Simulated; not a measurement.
Ionisation ladder of ytterbium, from Yb XLV to Yb LXVI. Each ion is in the ground configuration listed by NIST, and IE = E(next ion) - E(this ion). All-electron calculation, Dirac Kohn-Sham, PBE, spin-unpolarised, spherical densities, point nucleus; open shells are shared between the two j in proportion to 2j + 1. Program: a radial shooting solver on a logarithmic mesh with Libxc functionals.

species    configuration  IE, Delta-SCF (eV)  <r> HOMO (bohr)  IE, NIST (eV)    kind  error (eV)
Yb XLV          [Ar] 3d8              3706.0            0.188           3677  theory       +29.0
Yb XLVI         [Ar] 3d7              3828.9            0.187           3805  theory       +23.9
Yb XLVII        [Ar] 3d6              3953.3            0.185           3929  theory       +24.3
Yb XLVIII       [Ar] 3d5              4079.1            0.184           4051  theory       +28.1
Yb XLIX         [Ar] 3d4              4206.4            0.182           4238  theory       -31.6
Yb L            [Ar] 3d3              4334.9            0.181           4364  theory       -29.1
Yb LI           [Ar] 3d2              4464.8            0.179           4502  theory       -37.2
Yb LII          [Ar] 3d1              4596.0            0.178           4630  theory       -34.0
Yb LIII             [Ar]              5088.3            0.201           4988  theory      +100.3
Yb LIV      [Ne] 3s2 3p5              5206.0            0.200           5101  theory      +105.0
Yb LV       [Ne] 3s2 3p4              5324.2            0.199           5224  theory      +100.2
Yb LVI      [Ne] 3s2 3p3              5442.7            0.198           5339  theory      +103.7
Yb LVII     [Ne] 3s2 3p2              5561.4            0.197           5731  theory      -169.6
Yb LVIII    [Ne] 3s2 3p1              5680.1            0.196           5860  theory      -179.9
Yb LIX          [Ne] 3s2              6135.5            0.196           6111  theory       +24.5
Yb LX           [Ne] 3s1              6249.7            0.195           6236  theory       +13.7
Yb LXI              [Ne]             14178.7           0.0746          13784  theory      +394.7
Yb LXII     [He] 2s2 2p5             14504.1           0.0741          14093  theory      +411.1
Yb LXIII    [He] 2s2 2p4             14831.4           0.0736          14435  theory      +396.4
Yb LXIV     [He] 2s2 2p3             15160.1           0.0731          14752  theory      +408.1
Yb LXV      [He] 2s2 2p2             15489.6           0.0727          16191  theory      -701.4
Yb LXVI     [He] 2s2 2p1             15819.1           0.0722          16570  theory      -750.9

Reference values: NIST Atomic Spectra Database (exp. = measured, semi-emp. = semi-empirical, theory = theoretical value adopted there). The ionisation energy per charge of the ion left behind rises most, in proportion, at Yb LXI ([Ne]), from 104.16 to 232.44 eV. Spin polarisation and multiplet splitting are left out, so open shells lie too high by an amount that depends on their filling. Sharing an open shell by 2j + 1 raises it above the true ground level by a part of the spin-orbit splitting, which enters the differences from NIST. Nuclear size, the Breit interaction and QED, all absent here, shift the 1s and 2s values of heavy ions.

Beside tabulated values, note that spin-unpolarised runs miss the spin-polarisation part of the exchange energy of open shells.

Cost: 23 timed runs behind this took 0.04 to 0.1 s of wall time each (median 0.07 s), on one thread (processor not recorded).
